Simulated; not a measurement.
Relaxation of a periodic cell of 29 atoms, Sn9S18N2 (surface 1T-SnS2 monolayer, adsorbate N2), to a largest force component of 0.03 eV/Å in at most 60 steps.

Level of theory: DFT PBEsol, scalar-relativistic, plane waves, PAW. Settings: cutoff 420 eV, k mesh 2x2x1, gaussian smearing 0.02 eV, no spin polarisation.

```xyz
29
Lattice="11.1000 0.0000 0.0000 -5.5500 9.6129 0.0000 0.0000 0.0000 14.9000" Properties=species:S:1:pos:R:3
Sn 0.000 0.000 2.450
S 1.850 1.068 3.900
S 0.000 2.136 1.000
Sn -1.850 3.204 2.450
S 0.000 4.272 3.900
S -1.850 5.340 1.000
Sn -3.700 6.409 2.450
S -1.850 7.477 3.900
S -3.700 8.545 1.000
Sn 3.700 0.000 2.450
S 5.550 1.068 3.900
S 3.700 2.136 1.000
Sn 1.850 3.204 2.450
S 3.700 4.272 3.900
S 1.850 5.340 1.000
Sn 0.000 6.409 2.450
S 1.850 7.477 3.900
S 0.000 8.545 1.000
Sn 7.400 0.000 2.450
S 9.250 1.068 3.900
S 7.400 2.136 1.000
Sn 5.550 3.204 2.450
S 7.400 4.272 3.900
S 5.550 5.340 1.000
Sn 3.700 6.409 2.450
S 5.550 7.477 3.900
S 3.700 8.545 1.000
N -1.782 7.335 6.440
N -2.362 8.328 6.540
```

Task: Where does it end, and by what steps?

Result: The forces met the threshold. The force dipped under the threshold on the way, but the program's further checks kept it going. Limits of this set-up: slab without dipole correction, no dispersion correction for a molecule that may bind weakly, a typed lattice constant that wasn't relaxed here. After 12 steps the energy has fallen by 0.677 eV; N28 moved furthest, 1.41 Å.

```tsv
step	energy less start (eV)	largest force component (eV/Å)	accepted
0	0.0000	5.377	yes
1	-0.4443	0.451	yes
2	-0.5574	0.477	yes
3	-0.6179	0.122	yes
4	-0.6489	0.061	yes
5	-0.6663	0.027	yes
6	-0.6725	0.066	yes
7	-0.6749	0.050	yes
8	-0.6758	0.248	yes
9	-0.6761	0.174	yes
10	-0.6770	0.087	yes
11	-0.6773	0.004	yes
12	-0.6773	0.004	yes
```

```xyz
29
Lattice="11.1000 0.0000 0.0000 -5.5500 9.6129 0.0000 0.0000 0.0000 14.9000" Properties=species:S:1:pos:R:3
Sn 0.015 -0.027 2.353
S 1.865 1.041 3.806
S 0.014 2.109 0.898
Sn -1.835 3.177 2.353
S 0.015 4.245 3.806
S -1.835 5.313 0.898
Sn -3.686 6.381 2.351
S -1.836 7.449 3.805
S -3.686 8.518 0.898
Sn 3.714 -0.027 2.352
S 5.564 1.041 3.806
S 3.714 2.109 0.898
Sn 1.864 3.177 2.352
S 3.715 4.245 3.806
S 1.865 5.313 0.897
Sn 0.015 6.381 2.352
S 1.864 7.449 3.806
S 0.015 8.518 0.898
Sn 7.415 -0.027 2.353
S 9.264 1.041 3.807
S 7.415 2.109 0.899
Sn 5.564 3.177 2.352
S 7.414 4.246 3.806
S 5.564 5.313 0.897
Sn 3.714 6.381 2.352
S 5.565 7.449 3.806
S 3.715 8.518 0.898
N -1.919 7.775 7.771
N -2.614 8.624 7.855
```

Whether the end is a true minimum wasn't checked by a vibrational analysis.

Time of the run: 2.3 min on 4 threads of Intel(R) Xeon(R) Platinum 8488C (Sapphire Rapids), with other jobs on the host, peak memory 4.6 GiB.
